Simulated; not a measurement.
All-electron atom: Md+ in [Rn] 5f13 7s1. Method: Dirac Kohn-Sham, PBEsol, spin-unpolarised, spherical densities, finite nucleus; open shells fill j = l - 1/2 first; Fermi nuclear charge, rms radius 5.89 fm (estimated from 0.836 A^(1/3) + 0.57 fm); computed with a radial shooting solver on a logarithmic mesh with Libxc functionals.

Radial electron density D(r) = 4 pi r^2 rho(r):

| r (bohr) | D(r) (e/bohr) |
|---|---|
| 0.001771 | 72.46 |
| 0.002439 | 97.83 |
| 0.003332 | 124.8 |
| 0.004588 | 149.8 |
| 0.006319 | 164.8 |
| 0.008701 | 164.0 |
| 0.01189 | 151.3 |
| 0.01637 | 143.8 |
| 0.02254 | 161.7 |
| 0.03105 | 193.6 |
| 0.04241 | 194.6 |
| 0.05841 | 166.1 |
| 0.08044 | 178.0 |
| 0.1108 | 196.4 |
| 0.1513 | 145.6 |
| 0.2084 | 137.6 |
| 0.287 | 139.0 |
| 0.3952 | 72.27 |
| 0.54 | 53.49 |
| 0.7436 | 44.41 |
| 1.024 | 25.55 |
| 1.41 | 13.36 |
| 1.927 | 5.254 |
| 2.653 | 1.469 |
| 3.654 | 0.4460 |
| 5.032 | 0.1156 |
| 6.874 | 0.01394 |
| 9.466 | 0.0004362 |

D(r) has 4 maxima, at r = 0.00730, 0.0367, 0.104, 0.251 bohr, and minima at 0.0157, 0.0643, 0.180 bohr, inside which lie 2.13, 10.76, 30.25 electrons.

The run behind this took 0.26 s on one thread (processor not recorded).
